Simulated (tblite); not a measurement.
C6H11OPS.
Geometry (GFN2-xTB, Å), atoms numbered from 1 in this order:
```
atom  x, y, z in Å
C1     3.1357   -0.8092    0.0725
C2     2.0454   -0.4990   -0.6072
P3     0.5231   -0.1478    0.3101
O4     0.6367   -0.2406    1.7691
C5    -0.0256    1.5162   -0.2659
C6    -1.4008    1.7782    0.3195
S7    -2.6602    0.7031   -0.4336
C8    -2.0894   -0.9031    0.2014
C9    -0.7461   -1.2883   -0.3895
H10    4.0811   -1.0301   -0.3969
H11    3.0955   -0.8473    1.1500
H12    2.0220   -0.4438   -1.6855
H13   -0.0463    1.5792   -1.3540
H14    0.6963    2.2412    0.1230
H15   -1.4013    1.5963    1.3964
H16   -1.7351    2.7976    0.1245
H17   -2.8691   -1.6157   -0.0688
H18   -2.0241   -0.8324    1.2892
H19   -0.4719   -2.3013   -0.0789
H20   -0.7709   -1.2425   -1.4783
```

All values are computed: GFN2-xTB (tblite) harmonic vibrations without scaling, gas phase. The method is semi-empirical: single wavenumbers can be off by several per cent or more. One conformer, not necessarily the lowest.

Harmonic wavenumbers (cm⁻¹): 67.3, 78.6, 154.9, 188.6, 196.5, 199.1, 265.1, 313.7, 324.1, 356.9, 399.5, 485.8, 540.6, 645.6, 680.1, 683.9, 708.2, 738.9, 812.8, 836.5, 855.9, 909.8, 920.6, 975.7, 1013.3, 1031.2, 1039.0, 1050.3, 1079.1, 1118.4, 1147.3, 1228.0, 1243.9, 1246.2, 1250.2, 1262.4, 1275.2, 1377.4, 1408.7, 1414.4, 1431.7, 1439.3, 1660.9, 2934.4, 2935.3, 2961.1, 2961.8, 2984.2, 2987.8, 2991.9, 2992.7, 3063.6, 3082.3, 3113.7.

A = 2521, B = 797.5, C = 738.6 MHz; mass 162.027 u (most abundant isotopes); point group Cs, symmetry number 1.

Zero-point energy?

Half the sum of the wavenumbers: 34532 cm⁻¹ = 413.09 kJ/mol.

What is S at 350 K and 1 bar for an ideal gas of classical rigid rotors and harmonic oscillators?

Translation 175.64, rotation 126.52, vibration 142.21: S = 444.4 J/(mol K).

And Cp and H(350 K) − H(0)?

Cp = 195.99 J/(mol K), of which vibrations give 162.74 (their classical limit is 54 R = 449.0); H(350 K) − H(0) = 39.20 kJ/mol without the zero-point energy, 27.56 from vibrations.

Which modes carry the vibrational entropy at 350 K?

67.3 cm⁻¹: 19.02; 78.6 cm⁻¹: 17.74; 154.9 cm⁻¹: 12.21; 188.6 cm⁻¹: 10.64; 196.5 cm⁻¹: 10.31; 199.1 cm⁻¹: 10.21 J/(mol K); the other 48 give 62.08 together.

How do the functions run with temperature in this model?

| T (K) | S (J/(mol K)) | Cp (J/(mol K)) | H − H(0) (kJ/mol) | G − H(0) (kJ/mol) | ln q(vib) |
| --- | --- | --- | --- | --- | --- |
| 150 | 324.6 | 100.7 | 9.59 | -39.10 | 2.40 |
| 250 | 386.9 | 147.8 | 21.99 | -74.74 | 4.96 |
| 298.15 | 415.0 | 171.4 | 29.67 | -94.05 | 6.24 |
| 400 | 472.0 | 218.1 | 49.56 | -139.24 | 8.99 |
| 600 | 574.5 | 287.3 | 100.60 | -244.12 | 14.44 |
| 900 | 704.2 | 351.2 | 197.22 | -436.60 | 22.23 |

q(vib) and H(0) count from the zero-point level.

Hindered rotation and anharmonicity are outside this model. Other conformers, if any are populated, would add a mixing term that is left out.

Hardware: one thread, Arm Neoverse V1, no GPU, on a shared host. This covers the Hessian and the dipole derivatives.
